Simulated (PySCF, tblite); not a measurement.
A set of runs on `[CH2]NB1OCC(F)CO1` [radical]; the geometry of each is named by its level. Settings lines and outputs come from a driver script.

Compound: C4H8BFNO2 (doublet state).
Numbering: `[CH2:1][NH:2][B:3]1[O:4][CH2:5][CH:6]([F:7])[CH2:8][O:9]1` (hydrogens: H10, H11 on C1; H12 on N2; H13, H14 on C5; H15 on C6; H16, H17 on C8)

Step 1: GFN2-xTB geometry optimisation, gas phase (tblite 0.8.0) (from a force-field or distance-geometry start)
```json
{"job": {"kind": "relax", "xc": "GFN2-xTB", "basis": "xTB"}, "charge": 0, "multiplicity": 2}
```
```
step      E/eV     max force
  0    -805.75881    3.785
  1    -806.23111    1.761
  2    -806.46496    1.024
...
 89    -808.35019    0.016
 90    -808.35022    0.016
 91    -808.35024    0.014
 92    -808.35026    0.011
 93    -808.35027    0.008
```

Energy lowered by 59.8 kcal/mol over 93 steps; largest atomic force 0.008 eV/Å at the end. «max force» is the largest atomic force in eV/Å.

Step 2: GFN2-xTB harmonic vibrations, gas phase (tblite 0.8.0) (on the GFN2-xTB geometry)
```json
{"job": {"kind": "ir", "xc": "GFN2-xTB", "basis": "xTB"}, "charge": 0, "multiplicity": 2}
```
```
(table of modes left out)
```

45 modes from 76 to 3455 cm⁻¹ (unscaled, harmonic); zero-point energy 79.4 kcal/mol; all wavenumbers are real at this level.

Step 3: UKS B3LYP, pcH-1 on B C F H N O, non-relativistic, mean-field spin-orbit, GIAO (PySCF 2.14.0) (on the GFN2-xTB geometry)
```json
{"job": {"kind": "epr", "basis": "pcH-1"}, "charge": 0, "multiplicity": 2}
```
```
...
E = -487.24048914 Eh   <S^2> = 0.7532 (exact 0.7500)
g shifts (ppm)      1          2          3
  rmc          -162       -162       -162
  gc              2         45         32
  oz_so          -8        714       1158
  total        -167        597       1029
hyperfine (MHz)  atom isotope    a_iso     a_fc   dipolar eigenvalues
    0   13C      73.49      73.49    -72.66    -71.51    144.17
    1   14N      -1.46      -1.46     -8.09     -7.27     15.36
    2   11B      -2.61      -2.61     -6.62     -1.95      8.57
    3   17O      -0.58      -0.58     -3.80      1.35      2.45
    4   13C      -0.49      -0.49     -0.33     -0.23      0.55
    5   13C       1.24       1.24     -0.25     -0.17      0.42
    6   19F      -0.31      -0.31     -0.39     -0.30      0.69
    7   13C      -0.99      -0.99     -0.33     -0.21      0.54
    8   17O      -1.89      -1.89     -8.01      3.59      4.42
    9    1H     -59.11     -59.11    -35.74      1.18     34.56
   10    1H     -58.57     -58.57    -34.83      0.56     34.26
   11    1H      -9.81      -9.81     -8.61     -5.31     13.92
   12    1H       1.74       1.74     -0.90     -0.73      1.63
   13    1H       0.43       0.43     -0.80     -0.76      1.56
   14    1H       0.01       0.01     -0.79     -0.71      1.50
...
```

⟨S²⟩ 0.753; g_iso 2.0028. rmc, gc and oz_so are the mass-correction, gauge-correction and orbital-Zeeman/spin–orbit parts of the g shift along its three principal axes; a_iso is the isotropic hyperfine coupling and a_fc its Fermi-contact part. The log counts atoms from 0, this text from 1.

Time: 79 s of wall time (with the writing of density and orbital grids); peak memory 1.0 GiB. Hardware: an Intel Xeon Platinum 8488C with one thread, shared host with 96 logical CPUs at a one-minute load of 31.

Geometry of the electronic-property runs (GFN2-xTB):
```
atom  x, y, z in Å
C1     3.176   -0.230    0.098
N2     2.024   -0.839    0.531
B3     0.687   -0.411    0.346
O4     0.430    0.751   -0.341
C5    -0.899    1.169   -0.520
C6    -1.790    0.673    0.621
F7    -3.104    0.988    0.355
C8    -1.642   -0.844    0.755
O9    -0.294   -1.207    0.908
H10    4.119   -0.695    0.289
H11    3.084    0.669   -0.470
H12    2.163   -1.693    1.050
H13   -1.289    0.778   -1.470
H14   -0.901    2.263   -0.564
H15   -1.523    1.171    1.562
H16   -2.187   -1.209    1.632
H17   -2.059   -1.322   -0.143
```

 (This holds for the electronic-property runs.)

One conformer stands for the species.
